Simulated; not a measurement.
Ideal-gas functions of C2H3FGeOS, SMILES `FC(=C=S)[O][GeH3]` at 800 K and 1 bar, from a frequency run at PBE0-D4/def2-TZVP.

Molar mass 166.72 g/mol, point group C1 (symmetry number 1), electronic degeneracy 1, moments of inertia 120.08, 658.902, 744.861 u Å². Harmonic wavenumbers (cm⁻¹, unscaled): 21, 54, 120, 161, 266, 431, 482, 553, 613, 641, 676, 785, 844, 862, 873, 1169, 1312, 1921, 2177, 2191, 2212.

Use S(trans) = R[1.5 ln M + 2.5 ln T − 1.1517]; rotational temperatures θ = 24.2544 K / I; S(rot) = R[ln(√π/σ · √(T³/θAθBθC)) + 1.5]; for each mode x = 1.438777 ν̃/T, S = R[x/(eˣ − 1) − ln(1 − e⁻ˣ)] and H = RT x/(eˣ − 1); 1 cm⁻¹ = 0.0119627 kJ/mol; R = 8.31446 J/(mol·K).

Q: By hand: the entropy, in J/(mol·K).

A: Translation 193.2. Rotation: θ = 0.202, 0.0368, 0.0326 K, giving 135.2. Vibration, mode by mode: 35.56, 27.71, 21.08, 18.65, 14.52, 10.64, 9.76, 8.69, 7.91, 7.58, 7.18, 6.10, 5.60, 5.45, 5.37, 3.52, 2.87, 1.20, 0.83, 0.81, 0.79, in all 201.8. Electronic 0.0. Sum 530.2 J/(mol·K).

Q: By hand: H − E and G − E in kJ/mol, counted from the electronic energy.

A: Zero-point energy ½ × 18364 × 0.0119627 = 109.8; thermal vibration 70.1; translation, rotation and pV give 4 RT = 26.6. H − E = 206.5 kJ/mol, and G − E = 206.5 − 800 × 530.2/1000 = -217.7 kJ/mol.

Vibration gives 38 % of the entropy, 84.3 J/(mol·K) of it from the modes under 150 cm⁻¹: soft modes count most, and the harmonic formula is weakest for them. The sum counts one conformer and one mirror image; others add a mixing term.

Wall times of runs on this molecule (9 atoms): PBE0-D4/def2-TZVP vibrational analysis, 3.2 min; PBE0-D4/def2-TZVP relaxation, 5.3 min. They ran on 4 threads of Arm Neoverse V2. The hosts were shared, so the times are rough. The program was a development build.
